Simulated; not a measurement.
Question: Isoelectronic series with 9 electrons, each ion in its NIST ground configuration. All-electron calculation, Dirac Kohn-Sham, PBEsol, spin-unpolarised, spherical densities, finite nucleus; open shells fill j = l - 1/2 first; Fermi nuclear charge, rms radius of each element as measured or else 0.836 A^(1/3) + 0.57 fm. Program: a radial shooting solver on a logarithmic mesh with Libxc functionals. Total energies (hartree) and mean radii <r> (bohr) (* marks an orbital that is empty in some or all of the ions):

| ion | configuration | E (hartree) | 3p1/2* | 3s1/2* | 2p3/2 | 2p1/2 | 2s1/2 | 1s1/2 |
|---|---|---|---|---|---|---|---|---|
| Se25+ | [He] 2s2 2p5 | -1961.80247 | 0.4397 | 0.4591 | 0.1660 | 0.1625 | 0.1899 | 0.04404 |
| Ru35+ | [He] 2s2 2p5 | -3405.61528 | 0.3196 | 0.3370 | 0.1240 | 0.1196 | 0.1413 | 0.03340 |
| In40+ | [He] 2s2 2p5 | -4287.88615 | 0.2803 | 0.2965 | 0.1100 | 0.1051 | 0.1247 | 0.02968 |
| Xe45+ | [He] 2s2 2p5 | -5282.36436 | 0.2489 | 0.2641 | 0.09876 | 0.09337 | 0.1113 | 0.02663 |
| Gd55+ | [He] 2s2 2p5 | -7628.6429 | 0.2018 | 0.2151 | 0.08184 | 0.07542 | 0.09062 | 0.02188 |
| Tm60+ | [He] 2s2 2p5 | -8993.4003 | 0.1836 | 0.1961 | 0.07531 | 0.06834 | 0.08248 | 0.01999 |
| W65+ | [He] 2s2 2p5 | -10496.6246 | 0.1678 | 0.1796 | 0.06968 | 0.06216 | 0.07537 | 0.01833 |
| Au70+ | [He] 2s2 2p5 | -12148.5696 | 0.1540 | 0.1652 | 0.06479 | 0.05668 | 0.06909 | 0.01685 |
| Po75+ | [He] 2s2 2p5 | -13961.4669 | 0.1417 | 0.1523 | 0.06049 | 0.05178 | 0.06347 | 0.01553 |
| Ac80+ | [He] 2s2 2p5 | -15950.5441 | 0.1307 | 0.1408 | 0.05669 | 0.04733 | 0.05839 | 0.01432 |

Estimate the row of Pr50+ ([He] 2s2 2p5).

Answer: E (hartree) -6394.0022; 3p1/2* 0.2233; 3s1/2* 0.2375; 2p3/2 0.08955; 2p1/2 0.08364; 2s1/2 0.1001; 1s1/2 0.02407.

Run times: 11 timed runs behind this took 0.05 to 0.06 s of wall time each (median 0.05 s), on one thread (processor not recorded).
